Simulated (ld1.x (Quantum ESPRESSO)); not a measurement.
**Pseudopotential generation for Tl: RRKJ, PBE, scalar-relativistic.**

| Item | Value |
| --- | --- |
| Element | Tl |
| Generator | ld1.x (Quantum ESPRESSO) 7.5 |
| Type | norm-conserving RRKJ (Kleinman–Bylander form) |
| Functional | PBE |
| Relativity | scalar-relativistic |
| Frozen core | [Xe] 4f14 |
| Valence charge | 13 |
| Reference configuration | 5d10 6s0 6p0 (charge +3) |
| Partial waves | 6p (bound, empty): rc 2.60 bohr; 5d (bound): rc 1.50 bohr; 6s (bound, empty): rc 1.95 bohr |
| Local potential | the s channel |
| Core correction | Bessel-smoothed model core inside 1.45 bohr |
| rho0 | 0.001 |

Question: Does this generation succeed?

Answer: No. ld1.x (Quantum ESPRESSO) 7.5 stopped with "compute_phi: phi has nodes before r_c": the RRKJ expansion in Bessel functions gave a pseudo-wave with a node inside its radius. Before that it printed "This function has    1 nodes for 0 < r <    2.600".

Cost: the calculation behind this lasted 0.15 s of wall time on one thread (processor not recorded).
